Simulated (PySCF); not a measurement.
Pt(CS)2(CO)2, C4O2PtS2 (singlet state).
Geometry (PBE0-D3(BJ)/def2-SVP, Å), atoms numbered from 1 in this order:
```xyz
9
C4O2PtS2 angstrom
Pt    -0.006   -0.015    0.000
C     -0.109    0.013    1.929
S     -0.111    0.032    3.473
C      1.816   -0.037   -0.638
S      3.295   -0.035   -1.085
C     -0.916    1.591   -0.757
O     -1.379    2.548   -1.164
C     -0.979   -1.608   -0.701
O     -1.478   -2.557   -1.083
```

Level of theory: TDDFT wB97X-D/def2-SVPD, vertical, gas phase, core orbitals frozen in the response, def2 core potentials past Kr in PySCF. Spin–orbit coupling is left out.

Transition dipole moments from the ground state, in atomic units and in the frame of the coordinates above (overall signs are arbitrary), for the states with f of 0.002 or more among the lowest 5:

```tsv
state	E (eV)	μx	μy	μz
S3	3.744	-0.097	0.000	-0.151
S5	3.801	-0.165	-0.003	0.146
```

(1) Work out the oscillator strengths.

(2) What peak molar absorption coefficient would the strongest computed level give as a lone Gaussian band 0.4 eV wide at half height?

Results:

(1) f = (2/3) ΔE |μ|² with ΔE in hartree (27.2114 eV).

```csv
state,|μ|² (au),|μ| (D),f
S3,0.032,0.46,0.003
S5,0.049,0.56,0.005
```

(2) ε(max) = 2.175×10⁸ f / FWHM, with the width in cm⁻¹. S5: 2.175×10⁸ × 0.0045 / 3226 ≈ 310 L mol⁻¹ cm⁻¹.

The TDDFT wB97X-D/def2-SVPD run behind this (9 atoms in its input) took 7.1 min of wall time on one thread of Intel Xeon Platinum 8488C, with a peak memory of 1.2 GiB. The host was shared with other jobs, which can slow a run.
